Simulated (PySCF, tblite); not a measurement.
Isomers of C5H12SSi2, one GFN2-xTB conformer each. Single-point energies are computed at PBE0/pcSseg-1 (PySCF, gas phase, no added dispersion term), electronic only.

Question: Rank them by PBE0/pcSseg-1 energy, lowest first (kcal/mol).
A. `[SiH3:1][CH2:2][C@@H:3]1[CH:4]=[CH:5][S:6][SiH2:7][CH2:8]1` with Si1–C2–C3–C4 -65°, C2–C3–C4–C5 -77°, C4–C5–S6–Si7 -19°, C5–S6–Si7–C8 -2°, S6–Si7–C8–C3 40°
B. `[CH3:1][CH2:2][SiH2:3][C:4]#[C:5][SiH2:6][S:7][CH3:8]` with C1–C2–Si3–C4 55°, C5–Si6–S7–C8 -55°
C. `[CH:1]#[C:2][SiH2:3][S:4][Si@H:5]([CH3:6])[CH2:7][CH3:8]` with C2–Si3–S4–Si5 38°, Si3–S4–Si5–C6 166°, S4–Si5–C7–C8 60°
D. `[CH2:1]=[CH:2][Si:3]1([SiH2:4][S:5][CH3:6])[CH2:7][CH2:8]1` with C1–C2–Si3–Si4 -1°, C2–Si3–Si4–S5 2°, Si3–Si4–S5–C6 180°
E. `[CH2:1]=[C:2]1[CH2:3][CH2:4][CH2:5][S:6][Si@@H:7]1[SiH3:8]` with C1–C2–C3–C4 -117°, C2–C3–C4–C5 -70°, C3–C4–C5–S6 75°, C4–C5–S6–Si7 -59°

Answer: C (0.0), E (1.5), A (5.0), B (19.1), D (27.2).

As drawn, the lowest has a C≡C bond, which the highest lacks; the highest has a three-membered ring, an Si–Si bond and a C=C bond outside aromatic rings, which the lowest lacks. Neighbours under 2.5 kcal/mol apart (C#C[SiH2]S[Si@H](C)CC and C=C1CCCS[Si@@H]1[SiH3]) can change places with a better method, another conformer or zero-point energy. GFN2-xTB itself gives, in the same order: 22.3, 8.4, 0.0, 34.1, 56.3. GFN2-xTB puts [SiH3]C[C@@H]1C=CS[SiH2]C1 lowest instead; measured from each level's own lowest isomer, the values differ by up to 29.1 kcal/mol (C=C[Si]1([SiH2]SC)CC1: 56.3 against 27.2).

Question: Which frontier levels, dipoles and rotational constants go with these structures?

Answer: 
```json
{"SMILES": "C#C[SiH2]S[Si@H](C)CC", "HOMO (eV, PBE0/pcSseg-1)": "-7.14", "LUMO (eV)": "-0.54", "dipole (D)": "2.17", "A, B, C (MHz)": "1492, 788.4, 710.0"}
{"SMILES": "C=C1CCCS[Si@@H]1[SiH3]", "HOMO (eV, PBE0/pcSseg-1)": "-6.62", "LUMO (eV)": "-0.44", "dipole (D)": "1.98", "A, B, C (MHz)": "1684, 963.8, 669.0"}
{"SMILES": "[SiH3]C[C@@H]1C=CS[SiH2]C1", "HOMO (eV, PBE0/pcSseg-1)": "-6.37", "LUMO (eV)": "0.02", "dipole (D)": "2.00", "A, B, C (MHz)": "1964, 769.7, 678.1"}
{"SMILES": "CC[SiH2]C#C[SiH2]SC", "HOMO (eV, PBE0/pcSseg-1)": "-6.85", "LUMO (eV)": "-0.84", "dipole (D)": "1.85", "A, B, C (MHz)": "1796, 529.7, 436.3"}
{"SMILES": "C=C[Si]1([SiH2]SC)CC1", "HOMO (eV, PBE0/pcSseg-1)": "-6.54", "LUMO (eV)": "-0.69", "dipole (D)": "0.95", "A, B, C (MHz)": "1900, 696.1, 535.7"}
```

Question: What happens when harmonic zero-point energies from GFN2-xTB frequencies are added?

Answer: 
```json
{"SMILES": "C#C[SiH2]S[Si@H](C)CC", "ZPE (kcal/mol)": "92.8", "electronic (kcal/mol)": "0.0", "with ZPE (kcal/mol)": "0.0"}
{"SMILES": "C=C1CCCS[Si@@H]1[SiH3]", "ZPE (kcal/mol)": "94.0", "electronic (kcal/mol)": "1.5", "with ZPE (kcal/mol)": "2.8"}
{"SMILES": "[SiH3]C[C@@H]1C=CS[SiH2]C1", "ZPE (kcal/mol)": "92.5", "electronic (kcal/mol)": "5.0", "with ZPE (kcal/mol)": "4.7"}
{"SMILES": "CC[SiH2]C#C[SiH2]SC", "ZPE (kcal/mol)": "91.5", "electronic (kcal/mol)": "19.1", "with ZPE (kcal/mol)": "17.8"}
{"SMILES": "C=C[Si]1([SiH2]SC)CC1", "ZPE (kcal/mol)": "94.5", "electronic (kcal/mol)": "27.2", "with ZPE (kcal/mol)": "28.9"}
```

The zero-point energies span 3.0 kcal/mol. The order is unchanged.

Question: As an exercise, what shares would exp(−E/RT) give at 298.15 K from these electronic energies alone (no entropy, no degeneracies)?

Answer: RT = 0.592 kcal/mol: C#C[SiH2]S[Si@H](C)CC 92.8 %, C=C1CCCS[Si@@H]1[SiH3] 7.2 %, [SiH3]C[C@@H]1C=CS[SiH2]C1 under 0.1 %, CC[SiH2]C#C[SiH2]SC under 0.1 %, C=C[Si]1([SiH2]SC)CC1 under 0.1 %.

Wall time of the runs with 20 atoms in the input: PBE0/pcSseg-1 NMR shielding in PySCF (5 runs), 51 s to 2.5 min each. They ran on one thread of various Arm Neoverse and Intel Xeon processors. Each time covers all that its run computed. The hosts were shared, so the times are rough.
